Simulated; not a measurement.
Values are calculated unless marked as measured or tabulated.
Kinetic energies: the exact non-interacting value of the Kohn-Sham orbitals and orbital-free approximations, in hartree. Species: Am+ [Rn] 5f7 7s1; Mo24+ [Ar]. Code: a radial shooting solver on a logarithmic mesh with Libxc functionals. Model: non-relativistic Kohn-Sham, exchange-only B88, spin-polarised, spherical densities, point nucleus. Every spin shell is full or empty, so the densities are truly spherical. Functionals are evaluated on that one density, not self-consistently.

| functional | Am+ | Mo24+ |
|---|---|---|
| exact | 27696.0 | 3613.38 |
| Thomas-Fermi | 26491 | 3370.6 |
| TF + vW | 35743 | 5160.3 |
| TF + vW/9 | 27519 | 3569.5 |
| TF + vW/5 | 28341 | 3728.6 |
| LC94 | 27708 | 3596.2 |
| APBEK | 27713 | 3599.1 |
| revAPBEK | 27747 | 3607.9 |
| Perdew 92 | 27521 | 3569.9 |
| LKT | 31831 | 4451.9 |
| PG1 | 30914 | 4277.6 |
| DePristo-Kress | 27644 | 3594.1 |
| Ernzerhof | 27571 | 3586.0 |

Cost: of two timed runs behind this, the shorter took 0.09 s of wall time and the longer 0.26 s, on one thread (processor not recorded).
